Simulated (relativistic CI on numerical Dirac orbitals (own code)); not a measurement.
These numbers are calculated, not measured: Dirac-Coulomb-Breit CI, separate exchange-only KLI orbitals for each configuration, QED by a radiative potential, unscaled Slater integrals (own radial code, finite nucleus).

The strongest absorption lines from the ground level of an ion, among the configurations computed and to levels below about 1350 eV (vacuum wavelength in Å, gf): 9.6794 (0.71), 9.6798 (1.5), 9.7092 (0.74), 24.489 (4.8), 24.798 (7.9), 24.832 (5.1), 30.906 (0.99), 30.917 (1.3).

Question: Which ion is it?
A. Rf LVIII
B. Fl LXX
C. Mt LXV
D. Rf LX

Answer: D. Rf LX has 45 electrons and the ground level 4s2.4p6.4d9 2D_5/2; the strongest line goes to 4s2.4p6.4d8.4f 2F°_7/2. The pattern of lines fixes the number of electrons, and along that sequence the line energies rise steadily with the charge (about as its square where n changes within one kind of shell, about linearly where n is kept but much faster in heavy ions where fine structure, which grows about as Z⁴, sets the gap, and irregularly where shells cross), which fixes Z. Configurations outside the model, such as inner-shell arrays, can give stronger lines. At this charge energies of transitions that change n are usually good to better than 1 %, and those within a shell (Δn = 0) to a few per cent.

LS names give the leading component of a level, which can be under half, so a name can repeat, a term be missing and a line seem to break the LS rules.

The run behind this needed 0.57 s (wall time) on one thread of Intel Xeon 6975P-C (Granite Rapids). The host was shared, so the time is rough.
